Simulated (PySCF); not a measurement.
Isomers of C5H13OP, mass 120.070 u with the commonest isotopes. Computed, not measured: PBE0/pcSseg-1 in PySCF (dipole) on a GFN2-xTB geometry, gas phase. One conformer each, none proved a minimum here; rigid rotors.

Question: Order these by rotational constant B, smallest first.
A. `[CH3:1][CH2:2][CH2:3][P:4]([CH3:5])([CH3:6])=[O:7]` with C1–C2–C3–P4 -172°, C2–C3–P4–C5 177°
B. `[CH3:1][CH2:2][P:3]([CH3:4])[CH2:5][O:6][CH3:7]` with C1–C2–P3–C4 -78°, C2–P3–C5–O6 50°, P3–C5–O6–C7 179°
C. `C[P@@H](=O)C(C)(C)C`
D. `[CH3:1][C:2]([CH3:3])([CH3:4])[PH:5][CH2:6][OH:7]` with C2–P5–C6–O7 75°, P5–C6–O7–H 58°
E. `[CH3:1][CH2:2][P@H:3](=[O:4])[CH:5]([CH3:6])[CH3:7]` with C1–C2–P3–O4 -57°, C2–P3–C5–C6 -169°

Answer: A (1199 MHz), B (1225 MHz), E (1327 MHz), D (1461 MHz), C (1806 MHz).

Question: Order these by rotational constant A, smallest first.
A. `[CH3:1][CH2:2][CH2:3][P:4]([CH3:5])([CH3:6])=[O:7]` with C1–C2–C3–P4 -172°, C2–C3–P4–C5 177°
B. `[CH2:1]=[P:2]([CH3:3])([CH3:4])[CH2:5][O:6][CH3:7]` with C1–P2–C5–O6 180°, P2–C5–O6–C7 180°
C. `C[P@@H](=O)C(C)(C)C`
D. `[CH3:1][C:2]([CH3:3])([CH3:4])[PH:5][CH2:6][OH:7]` with C2–P5–C6–O7 75°, P5–C6–O7–H 58°
E. `[CH3:1][CH2:2][P:3]([CH3:4])[CH2:5][O:6][CH3:7]` with C1–C2–P3–C4 -78°, C2–P3–C5–O6 50°, P3–C5–O6–C7 179°
F. `[CH3:1][CH2:2][CH2:3][P:4]([CH3:5])[CH2:6][OH:7]` with C1–C2–C3–P4 -177°, C2–C3–P4–C5 -81°, C3–P4–C6–O7 -70°, P4–C6–O7–H -59°
G. `[CH3:1][CH:2]([CH3:3])[CH2:4][P@@H:5]([CH3:6])=[O:7]` with C1–C2–C4–P5 175°, C2–C4–P5–C6 -170°
H. `[CH3:1][CH2:2][P@H:3](=[O:4])[CH:5]([CH3:6])[CH3:7]` with C1–C2–P3–O4 -57°, C2–P3–C5–C6 -169°

Answer: C (2800 MHz), F (2956 MHz), D (3070 MHz), E (3355 MHz), A (3490 MHz), B (3642 MHz), H (3786 MHz), G (3985 MHz).

Question: Order these by rotational constant C, largest first.
A. `[CH2:1]=[P:2]([CH3:3])([CH3:4])[CH2:5][O:6][CH3:7]` with C1–P2–C5–O6 180°, P2–C5–O6–C7 180°
B. `[CH3:1][CH2:2][CH2:3][P:4]([CH3:5])[CH2:6][OH:7]` with C1–C2–C3–P4 -177°, C2–C3–P4–C5 -81°, C3–P4–C6–O7 -70°, P4–C6–O7–H -59°
C. `[CH3:1][C:2]([CH3:3])([CH3:4])[PH:5][CH2:6][OH:7]` with C2–P5–C6–O7 75°, P5–C6–O7–H 58°
D. `[CH3:1][CH2:2][CH2:3][P:4]([CH3:5])([CH3:6])=[O:7]` with C1–C2–C3–P4 -172°, C2–C3–P4–C5 177°
E. `C[P@@H](=O)C(C)(C)C`
F. `[CH3:1][CH2:2][P:3]([CH3:4])[CH2:5][O:6][CH3:7]` with C1–C2–P3–C4 -78°, C2–P3–C5–O6 50°, P3–C5–O6–C7 179°

Answer: E (1515 MHz), C (1337 MHz), A (1195 MHz), D (1169 MHz), F (1094 MHz), B (932.9 MHz).

```tsv
SMILES	point group	Ia (u·Å²)	Ib (u·Å²)	Ic (u·Å²)	κ	μa (D)	μb (D)	μc (D)
CCP(C)COC	C1	150.64	412.67	461.77	-0.88	1.49	0.53	0.25
CCCP(C)(C)=O	C1	144.81	421.59	432.45	-0.97	0.52	0.55	3.87
C=P(C)(C)COC	Cs	138.75	412.92	422.84	-0.98	3.65	0.00	0.05
CC(C)(C)PCO	C1	164.63	345.80	378.05	-0.86	0.36	0.48	0.43
CC[P@H](=O)C(C)C	C1	133.50	380.81	419.26	-0.91	0.29	2.76	2.56
CCCP(C)CO	C1	170.95	426.43	541.74	-0.75	0.19	1.17	0.20
C[P@@H](=O)C(C)(C)C	C1	180.51	279.82	333.69	-0.55	2.00	3.30	0.77
CC(C)C[P@@H](C)=O	C1	126.81	420.47	467.44	-0.92	0.67	2.93	2.26
```

Timing: 8 timed runs behind this (PBE0/pcSseg-1 NMR shielding; inputs of 20 atoms) needed 31 s to 1.8 min of wall time each (median 84 s), on one thread of Arm Neoverse N1 or Arm Neoverse V1 (where recorded). Some hosts were shared with other jobs, which can slow a run.
